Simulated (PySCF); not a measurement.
## Bonding in `CO[SiH2]O[SiH2][SiH2]Cl`

CH9ClO2Si3.
Numbering: `[CH3:1][O:2][SiH2:3][O:4][SiH2:5][SiH2:6][Cl:7]` (hydrogens: H8, H9, H10 on C1; H11, H12 on Si3; H13, H14 on Si5; H15, H16 on Si6)

Cartesian coordinates in Å at the GFN2-xTB level; atoms count from 1:
```xyz
16
CH9ClO2Si3 angstrom
C      1.995    1.423    0.170
O      1.052    0.415   -0.039
Si     1.280   -1.036   -0.732
O     -0.188   -1.693   -0.677
Si    -1.747   -1.439   -0.268
Si    -1.887    0.636    0.726
Cl    -3.824    0.953    1.295
H      2.363    1.811   -0.783
H      1.510    2.226    0.725
H      2.846    1.049    0.743
H      1.666   -0.910   -2.134
H      2.170   -1.879    0.058
H     -2.057   -2.590    0.591
H     -2.471   -1.590   -1.538
H     -1.129    0.831    1.970
H     -1.586    1.801   -0.118
```

Bond orders from the PBE0/pcSseg-1 density (PySCF). Isolated species at its GFN2-xTB geometry (one conformer only).

Q: How far do the computed orders between heavy atoms stray from the drawn ones?

A: The largest departure is 0.116, at O4–Si5 (drawn single, 0.884).

Q: Set the Mayer orders of the bonds beside their lengths.

A: 
| bond | drawn as | length (Å) | Mayer order |
| --- | --- | --- | --- |
| C1–O2 | single | 1.396 | 0.889 |
| O2–Si3 | single | 1.624 | 0.940 |
| Si3–O4 | single | 1.609 | 0.987 |
| O4–Si5 | single | 1.631 | 0.884 |
| Si5–Si6 | single | 2.306 | 0.895 |
| Si6–Cl7 | single | 2.044 | 0.893 |
| C1–H8 | single | 1.093 | 0.968 |
| C1–H9 | single | 1.090 | 0.967 |
| C1–H10 | single | 1.092 | 0.968 |
| Si3–H11 | single | 1.459 | 0.898 |
| Si3–H12 | single | 1.459 | 0.898 |
| Si5–H13 | single | 1.469 | 0.920 |
| Si5–H14 | single | 1.470 | 0.918 |
| Si6–H15 | single | 1.469 | 0.919 |
| Si6–H16 | single | 1.469 | 0.919 |

Bonds between the same two heavy elements. O–Si: lowest O4–Si5 (0.884, 1.631 Å), highest Si3–O4 (0.987, 1.609 Å).

Q: Sum the orders of all bonds at each heavy atom with more than one neighbour and set the sums beside the valence in the SMILES.

A: C1 3.792 (drawn 4), O2 1.829 (drawn 2), Si3 3.723 (drawn 4), O4 1.871 (drawn 2), Si5 3.617 (drawn 4), Si6 3.626 (drawn 4). Orders between atoms that aren't bonded are not in these sums.

The Mayer order sums products of elements of PS (density times overlap matrix) between the two atoms' basis functions, so it depends on the basis set.

Cost: the PBE0/pcSseg-1 NMR shielding run behind this (16 atoms in its input) took 45 s (wall time) on one thread of Intel Xeon Platinum 8259CL, with a peak memory of 0.85 GiB. The host was shared with other jobs.
